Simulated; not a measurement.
Total energies of Ru(C5H4Me)(CO)2(CHO) (C9H8O3Ru) from the program at r2SCAN-D4/def2-TZVP, gas phase (1 Eh = 27.2114 eV = 2625.5 kJ/mol). The reference geometry is relaxed at PBE-D4/def2-SVP.

| state | geometry | energy (Eh) |
| --- | --- | --- |
| charge 0 singlet | reference | -668.43452 |
| charge 1 doublet | reference | -668.15498 |
| charge 0 triplet | relaxed at PBE-D4/def2-SVP | -668.35319 |
| free Ru atom (quintet) | – | -94.83724 |
| free C atom (triplet) | – | -37.83292 |
| free H atom (doublet) | – | -0.49993 |
| free O atom (triplet) | – | -75.05861 |

In the def2 sets Ru takes a core potential; there is no spin–orbit coupling.

Work out the vertical ionisation energy to the doublet.

E(charge 1 doublet) − E(charge 0 singlet) = -668.15498 − (-668.43452) = 0.27954 Eh = 7.61 eV. For comparison, −ε of the highest occupied level is 5.22 eV at this level, 2.39 eV less.

Which of the charge 0 states is lowest, and how far above it are the others?

The singlet. triplet: -668.35319 − (-668.43452) = 0.08133 Eh = 213.5 kJ/mol. A quintet, which d6 allows, wasn't run and may lie lower.

What is the binding energy per atom against free atoms?

Atoms: 1 × (-94.83724) + 9 × (-37.83292) + 8 × (-0.49993) + 3 × (-75.05861) = -664.50879 Eh. Binding: -664.50879 − (-668.43452) = 3.92573 Eh = 106.82 eV, or 5.09 eV for each of 21 atoms (no zero-point energy, no counterpoise term).

Cost: 3 timed runs behind this (r2SCAN-D4/def2-TZVP single point; inputs of 21 atoms) took 26 to 51 s of wall time each, on 4 threads of Arm Neoverse V1. Launch command: `dft run in.yaml --threads 4 --pin off --events-out ev --progress --plain --max-ram 6963MiB`. The hosts were shared with other jobs. The program was a development build.
